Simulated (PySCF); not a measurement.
Ga(H)2(F)(SH2) (FGaH₄S), SMILES S.[F][GaH2] (of its parts, which are bonded in the computed structure), neutral, multiplicity 1.

Geometry: PBE-D3(BJ)/def2-SVP.

Calculation: PySCF with IEF-PCM-B3LYP/def2-SVP.

The values are the electrostatic part of the solvation free energy, E(continuum) − E(gas) at the gas-phase geometry, in a cavity of scaled van der Waals radii (PySCF's table); cavitation and dispersion terms are not included. A continuum can't describe solvent molecules that bind to the metal. In vacuum the orbital gap is 7.55 eV. The dipole moment in vacuum is 2.67 D.

| solvent | ε | ΔG(elec) (kcal/mol) | dipole (D) | gap (eV) |
|---|---|---|---|---|
| water | 78.36 | -6.4 | 3.25 | 7.81 |
| chlorobenzene | 5.70 | -4.9 | 3.12 | 7.81 |
| cyclohexanone | 15.62 | -5.9 | 3.21 | 7.82 |
